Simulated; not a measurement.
**Nudged elastic band run: GaH$_{6}$NO**

The input (input.yaml):

```yaml
crystal:
  periodic: [false, false, false]
  atoms:
    - { symbol: Ga, position_ang: [-0.004543, 0.103683, 0.18469] }
    - { symbol: O, position_ang: [-0.231757, -0.371255, 1.972668] }
    - { symbol: H, position_ang: [-1.035797, -0.900571, 2.126705] }
    - { symbol: H, position_ang: [1.468164, -0.147684, -0.347521] }
    - { symbol: H, position_ang: [-1.318748, 0.10012, -0.713488] }
    - { symbol: "N", position_ang: [0.148192, 2.167757, 0.871954] }
    - { symbol: H, position_ang: [1.064387, 2.627029, 0.773357] }
    - { symbol: H, position_ang: [-0.579709, 2.822957, 0.554903] }
    - { symbol: H, position_ang: [-0.011188, 1.956564, 1.872131] }
basis:
  gaussian: { orbitals: def2-SVP }
hamiltonian:
  xc: blyp
  dispersion: d4
neb:
  order_check: false
  images: 9
  f_tol: 0.05
  max_iterations: 60
  final_atoms:
    - { symbol: Ga, position_ang: [0.1124953, 0.41255758, -0.07213333] }
    - { symbol: O, position_ang: [-0.1547748, -0.09280633, 2.05222067] }
    - { symbol: H, position_ang: [-1.07200122, -0.35325198, 2.27467916] }
    - { symbol: H, position_ang: [1.52228481, -0.19967348, -0.4110093] }
    - { symbol: H, position_ang: [-1.28564564, 0.02607275, -0.70347779] }
    - { symbol: "N", position_ang: [0.12588198, 2.15064788, 0.78613945] }
    - { symbol: H, position_ang: [1.01051842, 2.67436764, 0.77566775] }
    - { symbol: H, position_ang: [-0.61955591, 2.80757261, 0.52259043] }
    - { symbol: H, position_ang: [-0.14020195, 0.93311332, 2.07072196] }
  initial_path:
    images:
      - { positions_ang: [[-0.004543, 0.103683, 0.18469], [-0.231757, -0.371255, 1.972668], [-1.035797, -0.900571, 2.126705], [1.468164, -0.147684, -0.347521], [-1.318748, 0.10012, -0.713488], [0.148192, 2.167757, 0.871954], [1.064387, 2.627029, 0.773357], [-0.579709, 2.822957, 0.554903], [-0.011188, 1.956564, 1.872131]] }
      - { positions_ang: [[0.0002478, 0.08558748, 0.14508257], [-0.19145898, -0.30126341, 2.00329399], [-1.01807013, -0.78212701, 2.18878589], [1.45390466, -0.11289843, -0.43130911], [-1.31931827, 0.08519191, -0.73671151], [0.13886853, 2.15730984, 0.84275328], [0.94604182, 2.56595148, 0.95814081], [-0.50983546, 2.84010471, 0.46511955], [-0.00137897, 1.82074343, 1.86024354]] }
      - { positions_ang: [[0.0050386, 0.06749197, 0.10547514], [-0.15116097, -0.23127182, 2.03391997], [-1.00034326, -0.66368301, 2.25086677], [1.43964532, -0.07811287, -0.51509723], [-1.31988854, 0.07026382, -0.75993502], [0.12954505, 2.14686268, 0.81355257], [0.82769665, 2.50487397, 1.14292462], [-0.43996192, 2.85725242, 0.37533609], [0.00843007, 1.68492285, 1.84835608]] }
      - { positions_ang: [[0.0098294, 0.04939645, 0.06586771], [-0.11086295, -0.16128023, 2.06454596], [-0.98261639, -0.54523902, 2.31294766], [1.42538598, -0.0433273, -0.59888534], [-1.32045881, 0.05533572, -0.78315852], [0.12022158, 2.13641552, 0.78435185], [0.70935147, 2.44379645, 1.32770844], [-0.37008838, 2.87440012, 0.28555264], [0.0182391, 1.54910228, 1.83646861]] }
      - { positions_ang: [[0.0146202, 0.03130093, 0.02626028], [-0.07056493, -0.09128864, 2.09517194], [-0.96488952, -0.42679503, 2.37502854], [1.41112664, -0.00854173, -0.68267345], [-1.32102908, 0.04040763, -0.80638203], [0.11089811, 2.12596836, 0.75515114], [0.59100629, 2.38271894, 1.51249225], [-0.30021484, 2.89154783, 0.19576918], [0.02804813, 1.4132817, 1.82458115]] }
      - { positions_ang: [[0.019411, 0.01320541, -0.01334715], [-0.03026692, -0.02129704, 2.12579793], [-0.94716265, -0.30835104, 2.43710943], [1.3968673, 0.02624384, -0.76646156], [-1.32159935, 0.02547954, -0.82960554], [0.10157463, 2.1155212, 0.72595042], [0.47266111, 2.32164142, 1.69727606], [-0.2303413, 2.90869554, 0.10598573], [0.03785717, 1.27746113, 1.81269369]] }
      - { positions_ang: [[0.03802786, 0.09307585, -0.02510439], [-0.05516849, -0.0355989, 2.11108248], [-0.97213036, -0.31733123, 2.40462337], [1.4219508, -0.01893963, -0.69537111], [-1.31440861, 0.02559818, -0.80437999], [0.1064361, 2.12254654, 0.73798823], [0.58023257, 2.39218667, 1.5129544], [-0.30818422, 2.88847095, 0.18930667], [0.00224534, 1.20859157, 1.86429934]] }
      - { positions_ang: [[0.05664472, 0.17294628, -0.03686163], [-0.08007007, -0.04990076, 2.09636702], [-0.99709808, -0.32631142, 2.37213732], [1.4470343, -0.06412309, -0.62428066], [-1.30721786, 0.02571682, -0.77915444], [0.11129757, 2.12957188, 0.75002603], [0.68780404, 2.46273191, 1.32863274], [-0.38602714, 2.86824637, 0.27262761], [-0.03336648, 1.13972201, 1.915905]] }
      - { positions_ang: [[0.07526158, 0.25281672, -0.04861886], [-0.10497164, -0.06420261, 2.08165157], [-1.02206579, -0.3352916, 2.33965127], [1.4721178, -0.10930655, -0.5531902], [-1.30002712, 0.02583547, -0.75392889], [0.11615904, 2.13659721, 0.76206384], [0.7953755, 2.53327715, 1.14431108], [-0.46387006, 2.84802178, 0.35594855], [-0.0689783, 1.07085244, 1.96751065]] }
      - { positions_ang: [[0.09387844, 0.33268715, -0.0603761], [-0.12987322, -0.07850447, 2.06693612], [-1.04703351, -0.34427179, 2.30716521], [1.49720131, -0.15449001, -0.48209975], [-1.29283638, 0.02595411, -0.72870334], [0.12102051, 2.14362255, 0.77410165], [0.90294696, 2.6038224, 0.95998942], [-0.54171298, 2.82779719, 0.43926949], [-0.10459012, 1.00198288, 2.01911631]] }
      - { positions_ang: [[0.1124953, 0.41255758, -0.07213333], [-0.1547748, -0.09280633, 2.05222067], [-1.07200122, -0.35325198, 2.27467916], [1.52228481, -0.19967348, -0.4110093], [-1.28564564, 0.02607275, -0.70347779], [0.12588198, 2.15064788, 0.78613945], [1.01051842, 2.67436764, 0.77566775], [-0.61955591, 2.80757261, 0.52259043], [-0.14020195, 0.93311332, 2.07072196]] }
```

Run as:

```bash
$ dft run input.yaml --threads 2 --pin off --max-ram 3072MiB --backend cpu --events-out ev --progress --plain --runs-dir out
```

Output, in part (warnings, iteration lines, the closing report on the highest movable image, with atoms numbered from 0):

```
NEB end point (image 0): max|allowed force component| = 2.941e-2 eV/Å (the criterion of neb.relax_end_points is 1.000e-2)
NEB end point (image 10): max|allowed force component| = 1.260e-2 eV/Å (the criterion of neb.relax_end_points is 1.000e-2)
NEB iter   1: max|band force component| = 1.088e1 eV/Å  barrier→ = 3.1990 eV  barrier← = 2.7103 eV  Δτ_max = 0.1981 Å  (301 SCF iters)
NEB iter   2: max|band force component| = 1.895e0 eV/Å  barrier→ = 1.8224 eV  barrier← = 1.3337 eV  Δτ_max = 0.1952 Å  (302 SCF iters)
NEB iter   3: max|band force component| = 9.185e-1 eV/Å  barrier→ = 1.1076 eV  barrier← = 0.6189 eV  Δτ_max = 0.1966 Å  (279 SCF iters)
NEB iter   4: max|band force component| = 9.916e-1 eV/Å  barrier→ = 0.8589 eV  barrier← = 0.3702 eV  Δτ_max = 0.1003 Å  (257 SCF iters)
NEB iter   5: max|band force component| = 9.974e-1 eV/Å  barrier→ = 0.7171 eV  barrier← = 0.2284 eV  Δτ_max = 0.0499 Å  (264 SCF iters)
NEB iter   6: max|band force component| = 1.276e0 eV/Å  barrier→ = 0.6531 eV  barrier← = 0.1644 eV  Δτ_max = 0.0997 Å  (264 SCF iters)
NEB iter   7: max|band force component| = 8.927e-1 eV/Å  barrier→ = 0.6241 eV  barrier← = 0.1353 eV  Δτ_max = 0.1010 Å  (260 SCF iters)
NEB iter   8: max|band force component| = 9.831e-1 eV/Å  barrier→ = 0.6009 eV  barrier← = 0.1122 eV  Δτ_max = 0.0500 Å  (257 SCF iters)
NEB iter   9: max|band force component| = 9.056e-1 eV/Å  barrier→ = 0.5688 eV  barrier← = 0.0800 eV  Δτ_max = 0.0501 Å  (263 SCF iters)
NEB iter  10: max|band force component| = 3.820e-1 eV/Å  barrier→ = 0.5623 eV  barrier← = 0.0736 eV  CI = image 8  Δτ_max = 0.1006 Å  (263 SCF iters)
NEB iter  11: max|band force component| = 5.769e-1 eV/Å  barrier→ = 0.5567 eV  barrier← = 0.0679 eV  CI = image 8  Δτ_max = 0.0501 Å  (259 SCF iters)
NEB iter  12: max|band force component| = 3.527e-1 eV/Å  barrier→ = 0.5535 eV  barrier← = 0.0648 eV  CI = image 8  Δτ_max = 0.0501 Å  (262 SCF iters)
NEB iter  13: max|band force component| = 1.518e-1 eV/Å  barrier→ = 0.5520 eV  barrier← = 0.0632 eV  CI = image 8  Δτ_max = 0.0547 Å  (262 SCF iters)
NEB iter  14: max|band force component| = 8.380e-2 eV/Å  barrier→ = 0.5518 eV  barrier← = 0.0630 eV  CI = image 8  Δτ_max = 0.0092 Å  (266 SCF iters)
NEB iter  15: max|band force component| = 3.040e-2 eV/Å  barrier→ = 0.5517 eV  barrier← = 0.0630 eV  CI = image 8  Δτ_max = 0.0000 Å  (519 SCF iters)
Total energy: -56004.72641561 eV, -2058.1357344065 hartree
Atom 0 at     0.090729     0.299309    -0.042296 Å, force     0.001776    -0.000112    -0.000760 eV/Å
Atom 1 at    -0.146728    -0.036056     1.986676 Å, force     0.000829     0.002026     0.002755 eV/Å
Atom 2 at    -1.036546    -0.324976     2.271207 Å, force    -0.001649    -0.000985    -0.000791 eV/Å
Atom 3 at     1.526034    -0.212435    -0.429697 Å, force    -0.000236    -0.000836    -0.001170 eV/Å
Atom 4 at    -1.291433     0.023936    -0.755757 Å, force    -0.001169     0.000332    -0.000234 eV/Å
Atom 5 at     0.111909     2.094332     0.863545 Å, force     0.004237    -0.002777     0.002568 eV/Å
Atom 6 at     0.995694     2.619323     0.897856 Å, force    -0.001375     0.001710    -0.000271 eV/Å
Atom 7 at    -0.640725     2.760410     0.646597 Å, force    -0.002113     0.000323    -0.000383 eV/Å
Atom 8 at    -0.109932     1.134756     1.857269 Å, force    -0.000299     0.000319    -0.001714 eV/Å
Dipole moment:    -0.252284     0.386227     0.167193 e Å
```

The run converged. A vibrational analysis at the climbing image gives one clearly imaginary mode, 782i cm⁻¹: a first-order saddle point. The orbitals stay closed-shell, which can raise the energy where a bond breaks towards radicals; this wasn't checked here.

Final band (atoms are numbered from 1 in the order of the input):

```tsv
image	path coordinate (Å)	energy (eV)	N6–H9 (Å)	O2–H9 (Å)
0	0.00	0.00	1.03	2.34
1	0.17	0.00	1.04	2.27
2	0.33	0.01	1.04	2.16
3	0.50	0.03	1.04	2.03
4	0.66	0.07	1.05	1.88
5	0.83	0.15	1.07	1.70
6	0.99	0.29	1.13	1.52
7	1.16	0.48	1.24	1.34
8	1.32	0.55	1.40	1.18
9	1.52	0.51	1.61	1.07
10	1.73	0.49	1.79	1.03
```

Run time: 3.3 min on 2 threads of Arm Neoverse V1, with other jobs on the host, peak memory 0.13 GiB.
